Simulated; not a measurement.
Question: All-electron calculation, Dirac Kohn-Sham, PBE, spin-unpolarised, spherical densities, finite nucleus; open shells are shared between the two j in proportion to 2j + 1; Fermi nuclear charge, rms radius of each element as measured or else 0.836 A^(1/3) + 0.57 fm. Program: a radial shooting solver on a logarithmic mesh with Libxc functionals. Each species is in its NIST ground configuration. Rank Hf2+, Tl2+, Hg2+, Au2+, Bi2+, Po2+, Ta2+, At2+, Ir2+, Rn2+, W2+, Pt2+, Os2+, Re2+, Pb2+ by Delta-SCF ionisation energy (eV), largest first.

Answer: Hg2+ 35.531, Au2+ 33.879, Pb2+ 32.392, Pt2+ 32.215, Ir2+ 30.537, Tl2+ 30.127, Rn2+ 30.009, Os2+ 28.840, At2+ 27.897, Re2+ 27.120, Po2+ 25.752, W2+ 25.372, Ta2+ 23.593, Bi2+ 23.565, Hf2+ 21.784.

Timing: 30 timed runs behind this needed 0.19 to 0.23 s of wall time each (median 0.21 s), on one thread (processor not recorded).
